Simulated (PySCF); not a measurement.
# [Th(CN)]3+ at several levels of theory

Computed with PySCF 2.14.0 (density fitting, no spin-orbit coupling) at the geometry relaxed with PBE:

```xyz
3
[Th(CN)]3+ (singlet)
Th    0.0000    0.0000   -0.1478
C     0.0000    0.0000    2.0423
N     0.0000    0.0000    3.2557
```

```json
{"level": "PBE", "basis": "Th Stuttgart RSC 1997 with ECP60, C def2-SVP, N def2-SVP", "state": "singlet", "HOMO (eV)": "-24.47", "gap (eV)": "1.05", "charge on Th1 (e)": "2.71", "population of f-type functions on Th1 (core shells left out)": "0.51", "dipole about the centre of mass (D)": "1.70", "largest force component (eV/Å)": "0.00"}
{"level": "PBE0", "basis": "the same", "state": "singlet", "HOMO (eV)": "-26.08", "gap (eV)": "4.21", "charge on Th1 (e)": "2.79", "population of f-type functions on Th1 (core shells left out)": "0.38", "dipole about the centre of mass (D)": "2.48", "largest force component (eV/Å)": "1.88"}
{"level": "PBE", "basis": "Th Stuttgart RSC 1997 with ECP60, C def2-TZVP, N def2-TZVP", "state": "singlet", "HOMO (eV)": "-24.49", "gap (eV)": "1.12", "charge on Th1 (e)": "2.80", "population of f-type functions on Th1 (core shells left out)": "0.50", "dipole about the centre of mass (D)": "1.60", "largest force component (eV/Å)": "0.51"}
{"level": "PBE", "basis": "Th cc-pVDZ-X2C, C x2c-SVPall, N x2c-SVPall", "state": "singlet", "HOMO (eV)": "-24.41", "gap (eV)": "1.07", "charge on Th1 (e)": "2.70", "population of f-type functions on Th1 (core shells left out)": "0.52", "dipole about the centre of mass (D)": "1.83", "largest force component (eV/Å)": "0.20"}
```

Charges are Mulliken's, which hang on the basis. The relaxation used the grid (50, 194), these runs (75, 302) or, all-electron (x2c bases, spin-free X2C Hamiltonian), (99, 590).

A further run in the first row's basis gives HOMO (eV) -25.79, gap (eV) 3.57, charge on Th1 (e) 2.76, population of f-type functions on Th1 (core shells left out) 0.39, dipole about the centre of mass (D) 2.38, largest force component (eV/Å) 1.54. Which level was it?
A. BLYP
B. B3LYP
C. TPSSh

B. The others give HOMO -24.33 eV (BLYP); -25.22 eV (TPSSh).

In the first row's basis the gap widens with exact exchange: 1.1 eV for PBE, BLYP (none); 2.6 to 4.2 eV for TPSSh, B3LYP, PBE0 (a fixed share).

Cost: 6 timed runs behind this (inputs of 3 atoms) took 6.2 to 44 s of wall time each (median 9.7 s), on 2 threads of Arm Neoverse V1. The hosts were shared with other jobs, which can slow a run.
